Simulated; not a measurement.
Neutral nobelium, 102 electrons, occupied as [Rn] 5f14 6d2 (not the ground configuration).

All-electron calculation, Dirac Kohn-Sham, B86b exchange with PBE correlation, spin-unpolarised, spherical densities, point nucleus; open shells fill j = l - 1/2 first. Program: a radial shooting solver on a logarithmic mesh with Libxc functionals.

Energy parts (hartree):
| part | energy |
|---|---|
| total | -36813.9538 |
| kinetic | 48540.3528 |
| electron-nucleus | -98288.0522 |
| Hartree | 13520.1524 |
| exchange-correlation | -586.4067 |

Orbitals (lengths in bohr, moments of r in powers of bohr; r(max) is where P^2 peaks; r(90%) holds 90 % of the orbital's charge):
orbital  occ.  eigenvalue (hartree)    r(max)      <r^2>  r(90%)  small-component weight
1s1/2       2             -5512.772  0.006594  0.0001915  0.0217                1.64e-01
2s1/2       2             -1072.279   0.04101   0.002774  0.0762                3.95e-02
2p1/2       2             -1036.400   0.02829   0.001864  0.0654                3.96e-02
2p3/2       4             -797.4983   0.03864   0.003020  0.0810                3.18e-02
3s1/2       2             -279.0474    0.1167    0.01808   0.185                1.37e-02
3p1/2       2             -262.9141    0.1073    0.01608   0.178                1.37e-02
3p3/2       4             -206.3817    0.1276    0.02210   0.207                1.14e-02
3d3/2       4             -182.2710   0.09730    0.01636   0.184                1.13e-02
3d5/2       6             -171.6146    0.1025    0.01792   0.191                1.07e-02
4s1/2       2             -75.05534    0.2587    0.08221   0.386                5.18e-03
4p1/2       2             -67.60604    0.2539    0.08104   0.387                5.07e-03
4p3/2       4             -52.12339    0.2920     0.1064   0.441                4.18e-03
4d3/2       4             -40.74622    0.2784     0.1031   0.442                3.96e-03
4d5/2       6             -38.03859    0.2888     0.1107   0.457                3.76e-03
4f5/2       6             -23.04764    0.2401    0.09902   0.448                3.42e-03
4f7/2       8             -22.28665    0.2445     0.1025   0.455                3.34e-03
5s1/2       2             -17.32002    0.5241     0.3329   0.769                1.83e-03
5p1/2       2             -14.22578    0.5342     0.3539   0.797                1.71e-03
5p3/2       4             -10.15162    0.6094     0.4656   0.915                1.37e-03
5d3/2       4              -5.72147    0.6423     0.5579    1.02                1.14e-03
5d5/2       6              -5.12541    0.6655     0.6035    1.06                1.07e-03
6s1/2       2              -2.34024     1.097      1.633    1.72                4.37e-04
6p1/2       2              -1.42308     1.188      2.061    1.96                3.45e-04
6p3/2       4              -0.82015     1.421      3.135    2.44                2.24e-04
5f5/2       6              -0.26032    0.7773      1.355    1.68                5.82e-04
5f7/2       8              -0.17480    0.7946      1.516    1.78                5.45e-04
7s1/2       0              -0.16729     3.089      16.42    5.69                3.77e-05
7p1/2       0              -0.06325     4.344      34.70    8.39                1.58e-05
7p3/2       0              -0.04220     5.528      53.12    10.3                9.93e-06
6d3/2       2              -0.03334     2.321      24.42    7.62                3.90e-05
6d5/2       0              -0.02216     2.742      36.95    9.37                2.55e-05

The highest occupied level is 6d3/2 at -0.907 eV. The configuration is held as typed, so some empty levels lie below it. The density falls to 0.001 e/bohr^3 at r = 4.71 bohr.

Cost: the calculation behind this took 0.35 s of wall time on one thread (processor not recorded).
